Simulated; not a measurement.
Cost and result for the atomization energy of `[CH3][In]([NH2])[TeH]` (10 atoms, 9 bonds).

```xyz
10

C    -1.158   -1.202    0.437
In    0.250    0.333   -0.060
N     1.426    0.235   -1.696
Te    0.510    2.657    1.294
H    -2.161   -0.777    0.481
H    -1.133   -1.996   -0.309
H    -0.913   -1.618    1.415
H     2.220    0.847   -1.796
H     1.620   -0.656   -2.128
H    -0.662    2.174    2.362
```

Total charge 0; spin multiplicity 1. Correlated methods include outer-core shells of In, Te, which these sets cover unevenly. In, Te takes the def2 core potential. All single points use the PBE0-D4/def2-TZVP geometry. It is one conformer, not always the lowest. Program: an electronic-structure code. Hardware: A = 2 threads of an AMD EPYC 7R13 on a shared host; B = 2 threads of an AMD EPYC 7R13 on a shared host and a share of an NVIDIA H100 80 GB. Times are those of one run each, without the atoms' runs, and a repeat can differ threefold. Electronic energies, without spin–orbit coupling; frozen cores. CCSD(T)/CBS adds CCSD(T) − MP2 in def2-TZVPP to the MP2 limit, and its time is that of the two runs behind it. T1 = 0.013. With those shells the extrapolation isn't a true limit. B3LYP takes the VWN-RPA correlation (the form of Gaussian; ORCA's B3LYP/G).

CCSD(T)/CBS is a level of theory with its own doubt, some kJ/mol a heavy atom from the limit and from the frozen cores, so smaller differences don't rank the functionals.

| level | functions | wall time |
| --- | --- | --- |
| revPBE-D4/def2-TZVPP [A] | 246 | 5.5 s |
| BHLYP-D4/def2-TZVPP [A] | 246 | 8.1 s |
| PBE0-D4/def2-TZVPP [A] | 246 | 9 s |
| r2SCAN-D4/def2-TZVPP (with forces) [A] | 246 | 10 s |
| CCSD(T)/def2-SVP [B] | 110 | 10 s |
| B3LYP-D4/def2-TZVPP (with forces) [A] | 246 | 12 s |
| MP2/def2-QZVPP [B] | 458 | 13 s |
| B2PLYP/def2-TZVPP [A] | 246 | 14 s |
| CCSD(T)/def2-TZVPP [B] | 246 | 16 s |
| B97M-V/def2-TZVPP [A] | 246 | 16 s |
| ωB97X-V/def2-TZVPP [A] | 246 | 18 s |
| ωB97M-V/def2-TZVPP (with forces) [A] | 246 | 23 s |
| CCSD(T)/CBS(def2) | – | 28 s |

Task: What atomization energy does each give, and how far from CCSD(T)/CBS? (Estimate.)

Result: Computed: 
| level | atomization (kJ/mol) | difference from CCSD(T)/CBS | per bond |
| --- | --- | --- | --- |
| revPBE-D4/def2-TZVPP [A] | 2988.1 | -77.8 | -8.6 |
| BHLYP-D4/def2-TZVPP [A] | 2942.8 | -123.1 | -13.7 |
| PBE0-D4/def2-TZVPP [A] | 3022.4 | -43.5 | -4.8 |
| r2SCAN-D4/def2-TZVPP (with forces) [A] | 3022.2 | -43.7 | -4.9 |
| CCSD(T)/def2-SVP [B] | 2812.2 | -253.7 | -28.2 |
| B3LYP-D4/def2-TZVPP (with forces) [A] | 3024.1 | -41.8 | -4.6 |
| MP2/def2-QZVPP [B] | 3036.2 | -29.7 | -3.3 |
| B2PLYP/def2-TZVPP [A] | 2988.7 | -77.2 | -8.6 |
| CCSD(T)/def2-TZVPP [B] | 2960.9 | -105.0 | -11.7 |
| B97M-V/def2-TZVPP [A] | 3023.0 | -42.9 | -4.8 |
| ωB97X-V/def2-TZVPP [A] | 3049.9 | -16.0 | -1.8 |
| ωB97M-V/def2-TZVPP (with forces) [A] | 3032.2 | -33.7 | -3.7 |
| CCSD(T)/CBS(def2) | 3065.9 | 0.0 | 0.0 |

From r2SCAN to r2SCAN0 (25 % exact exchange), in def2-TZVPP and without D4, the atomization energy moves by −44.9 kJ/mol: exact exchange takes away binding that semilocal exchange gives to molecules. In def2-TZVPP, CCSD(T) changes the Hartree–Fock value by +871.2 kJ/mol (the triples alone add +52.1 kJ/mol) and MP2 changes it by +884.3 kJ/mol; breaking electron pairs costs correlation energy, which Hartree–Fock lacks. Leaving LDA and LC-ωPBE aside and taking each functional with its dispersion term where it has one, the values, not all of them listed here, spread over 130.8 kJ/mol, from BHLYP-D4 to PBE-D4. LDA lies +423.6 kJ/mol from PBE without D4, its usual overbinding.

Spin–orbit coupling would lower the free In, Te atoms strongly, and the atomization energy with them, by more than many differences here.
